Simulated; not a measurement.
All-electron atom: O3+ in [He] 2s2 2p1.

Method: scalar-relativistic Kohn-Sham, B86b exchange with PBE correlation, spin-polarised, spherical densities, finite nucleus; open shells are filled with parallel spins first; Fermi nuclear charge, rms radius 2.6991 fm; computed with a radial shooting solver on a logarithmic mesh with Libxc functionals.

Energy parts (Ry):
part                      energy
total                 -142.53195
kinetic                142.50626
electron-nucleus      -314.96235
Hartree                 43.42509
exchange-correlation   -13.50095

Orbitals (lengths in bohr, moments of r in powers of bohr; r(max) is where P^2 peaks; r(90%) holds 90 % of the orbital's charge):
orbital,occ.,eigenvalue (Ry),r(90%),<r^4>,r(max)
1s up,1,-43.19161,0.357,0.007497,0.1291
1s down,1,-43.10947,0.356,0.007430,0.1290
2s up,1,-5.93955,1.51,2.168,0.8040
2s down,1,-5.72886,1.53,2.289,0.8093
2p up,1,-4.87658,1.49,2.110,0.7008
2p down,0,-4.65749,1.52,2.285,0.7084

The highest occupied level is 2p up at -66.349 eV. Summed over all electrons, <r^2> = 3.383 bohr^2, which gives a Langevin (diamagnetic) susceptibility term of -2.68 x 10^-6 cm^3/mol. Spin moment in Bohr magnetons: 1. The spin density at the nucleus is -0.0500 e/bohr^3 (1s -0.3703, 2s 0.3204). The electron density at the nucleus is 329 e/bohr^3 (large components only). For comparison, the ionisation energy in NIST's Atomic Spectra Database is 77.414 eV (measured). In exact Kohn-Sham theory the highest level is minus the ionisation energy, but local and semilocal functionals leave it too shallow, through self-interaction and a potential that decays too fast; potentials with the right tail come closer. The density falls to 0.001 e/bohr^3 at r = 2.33 bohr.

The calculation behind this took 0.08 s of wall time on one thread (processor not recorded).
